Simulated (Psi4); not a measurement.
H9Si4 (SMILES [SiH3][Si]([SiH3])[SiH3]), doublet, at a GFN2-xTB geometry. Base run: PBE0/aug-cc-pVDZ (Psi4 1.11).

Input for Psi4:
```
memory 2 GB

molecule mol {
0 2
Si   -0.641284    2.181779    0.054815
Si    0.057974    0.012542   -0.353776
Si    2.165529   -0.555307    0.419552
Si   -1.564639   -1.634818   -0.227928
H     0.384270    3.151778   -0.343251
H    -0.963824    2.498413    1.453728
H    -1.851107    2.499564   -0.710887
H     3.172125    0.412344   -0.029490
H     2.577374   -1.867728   -0.088939
H     2.314220   -0.631626    1.880075
H    -1.053207   -2.917361   -0.722122
H    -2.729662   -1.293239   -1.050930
H    -2.096318   -1.910890    1.114537
}

set {
  basis aug-cc-pvdz
  reference uks
}

energy('pbe0')
print_variables()
```

Variants of this job, named by their change:

```json
[
 {"change": "base", "ΔE vs base (mEh)": "0.000", "basis functions": "189", "orbitals kept": "189", "dipole (D)": "0.02", "SCF cycles": "8"},
 {"change": "s_tolerance = 1e-2 (with s_orthogonalization canonical)", "ΔE vs base (mEh)": "4.816", "basis functions": "189", "orbitals kept": "163", "dipole (D)": "0.02", "SCF cycles": "8"},
 {"change": "s_tolerance = 1e-6 (with s_orthogonalization canonical)", "ΔE vs base (mEh)": "0.000", "basis functions": "189", "orbitals kept": "189", "dipole (D)": "0.02", "SCF cycles": "8"},
 {"change": "s_orthogonalization = symmetric", "ΔE vs base (mEh)": "0.000", "basis functions": "189", "orbitals kept": "189", "dipole (D)": "0.02", "SCF cycles": "8"},
 {"change": "s_tolerance = 1e-5 (with s_orthogonalization canonical)", "ΔE vs base (mEh)": "0.000", "basis functions": "189", "orbitals kept": "189", "dipole (D)": "0.02", "SCF cycles": "8"},
 {"change": "s_tolerance = 1e-3 (with s_orthogonalization canonical)", "ΔE vs base (mEh)": "1.647", "basis functions": "189", "orbitals kept": "179", "dipole (D)": "0.02", "SCF cycles": "8"},
 {"change": "s_tolerance = 1e-4 (with s_orthogonalization canonical)", "ΔE vs base (mEh)": "0.000", "basis functions": "189", "orbitals kept": "189", "dipole (D)": "0.02", "SCF cycles": "8"},
 {"change": "puream = off", "ΔE vs base (mEh)": "-3.332", "basis functions": "197", "orbitals kept": "197", "dipole (D)": "0.02", "SCF cycles": "8"},
 {"change": "s_orthogonalization = partialcholesky", "ΔE vs base (mEh)": "0.000", "basis functions": "189", "orbitals kept": "189", "dipole (D)": "0.02", "SCF cycles": "8"}
]
```

Open shells are given as the SCF converged; they aren't shown to be the lowest states, and a large step between rows can be another state.
